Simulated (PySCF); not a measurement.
NICS in one family of compounds.

NICS is the negative of the GIAO shielding at a point without a nucleus: at the ring centre (0) and 1 Å above and below it (1); zz is the component along the ring normal. Level: GIAO B97-2/pcSseg-1 (PySCF, non-relativistic, gas phase) on the PBE0-D3(BJ)/def2-SVP geometries, one conformer each. Spin–orbit coupling is left out although an atom past zinc is present. Atom numbers follow the mapped SMILES.

**Question.** Order these rings by mean NICS(1)zz, lowest (most negative) first (ppm).
A. ring C2–C3–C4–C5–C6–C10 in `[NH2:1][c:2]1[cH:3][cH:4][cH:5][c:6]([B:7]([F:8])[F:9])[cH:10]1`
B. ring C4–C5–C6–C7–C8–C10 in `[F:1][B:2]([F:3])[c:4]1[cH:5][cH:6][cH:7][c:8]([Br:9])[cH:10]1`
C. ring C4–C5–C6–C7–C8–C10 in `[F:1][B:2]([F:3])[c:4]1[cH:5][cH:6][cH:7][c:8]([F:9])[cH:10]1`

**Answer.** C (-27.6), B (-26.3), A (-24.6).

```json
{"SMILES": "FB(F)c1cccc(F)c1", "ring": "6-membered carbocycle; formal bonds all aromatic", "NICS(0)": "-9.7", "NICS(1)": "-11.3", "NICS(1)zz": "-27.6", "HOMA": "0.98", "rms pucker (Å)": "0.00", "ring atoms with four or more neighbours": "0"}
{"SMILES": "FB(F)c1cccc(Br)c1", "ring": "6-membered carbocycle; formal bonds all aromatic", "NICS(0)": "-8.3", "NICS(1)": "-10.9", "NICS(1)zz": "-26.3", "HOMA": "0.98", "rms pucker (Å)": "0.00", "ring atoms with four or more neighbours": "0"}
{"SMILES": "Nc1cccc(B(F)F)c1", "ring": "6-membered carbocycle; formal bonds all aromatic", "NICS(0)": "-8.0", "NICS(1)": "-10.2", "NICS(1)zz": "-24.6", "HOMA": "0.96", "rms pucker (Å)": "0.00", "ring atoms with four or more neighbours": "0"}
```

NICS(0) gives the same order. The isotropic NICS(1) gives the same order. HOMA uses Krygowski's 1993 parameters. NICS(1) and NICS(1)zz are means over the two faces.

Time and hardware: 3 timed runs behind this (B97-2/pcSseg-1 NMR shielding; inputs of 14 to 16 atoms) took 24 to 54 s of wall time each, on one thread of various Arm Neoverse processors. The hosts were shared with other jobs, which can slow a run.
